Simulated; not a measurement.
A nudged elastic band was laid between two geometries of BClH2 + BrH (6 atoms, charge 0, multiplicity 1).

Theory: RKS PBE-D4/def2-SVP.

| Item | Value |
| --- | --- |
| movable images | 5 |
| climbing image | yes |
| spring | 5.0 eV/Å² |
| optimiser | quadratic models (default) |
| start path | through a guess of the saddle point |
| force threshold | 0.05 eV/Å |
| iteration limit | 60 |
| end points | relaxed |

Initial state:

```xyz
6
Properties=species:S:1:pos:R:3
B -0.009 0.223 0.093
Cl -0.048 0.878 1.736
H 1.070 0.128 -0.447
H -1.067 0.072 -0.477
Br 0.063 -2.616 0.686
H 0.146 -2.198 2.058
```

Final state:

```xyz
6
Properties=species:S:1:pos:R:3
B 0.014 -0.463 -0.264
Cl 0.016 0.240 2.325
H 1.067 0.102 -0.445
H -1.074 0.039 -0.426
Br 0.072 -2.390 -0.086
H 0.060 -1.041 2.544
```

(1) What changes between the two ends?

(2) Give the energies along the band, and the barrier.

(3) What is the geometry of the highest image?

(4) What are the harmonic wavenumbers there?

The band took 10 iterations and roughly 110 core-seconds.

Results:

(1) Bonds broken: B1–Cl2, Br5–H6. Bonds formed: B1–Br5, Cl2–H6. BClH2 + BrH becomes BBrH2 + ClH.

(2) The forces met the threshold. The highest image is number 3 of 0 to 6, 7.0 kcal/mol above the first end and 4.3 kcal/mol above the last; the last end lies 2.7 kcal/mol above the first. A vibrational analysis at the climbing image gives one clearly imaginary mode, 390i cm⁻¹: a first-order saddle point. The orbitals stay closed-shell, which can raise the energy where a bond breaks towards radicals; this wasn't checked here.

| image | path coordinate (Å) | energy (kcal/mol) | B1–Cl2 (Å) | Br5–H6 (Å) | B1–Br5 (Å) |
| --- | --- | --- | --- | --- | --- |
| 0 | 0.00 | 0.0 | 1.77 | 1.44 | 2.90 |
| 1 | 0.44 | 0.6 | 1.78 | 1.44 | 2.82 |
| 2 | 0.89 | 3.5 | 1.84 | 1.48 | 2.48 |
| 3 | 1.33 | 7.0 | 1.98 | 1.69 | 2.17 |
| 4 | 1.71 | 5.2 | 2.21 | 2.09 | 2.03 |
| 5 | 2.10 | 3.3 | 2.50 | 2.51 | 1.96 |
| 6 | 2.48 | 2.7 | 2.68 | 2.96 | 1.94 |

(3) 
```xyz
6
Properties=species:S:1:pos:R:3
B 0.013 -0.233 0.093
Cl 0.001 0.298 2.004
H 1.071 0.068 -0.407
H -1.063 0.003 -0.403
Br 0.081 -2.360 0.528
H 0.052 -1.289 1.832
```

(4) 390i, 261, 461, 470, 674, 710, 780, 1044, 1106, 1176, 2547, 2681 cm⁻¹.

Time of the run: 110 s on 1 thread of Arm Neoverse V1, on a shared host, peak memory 0.14 GiB.
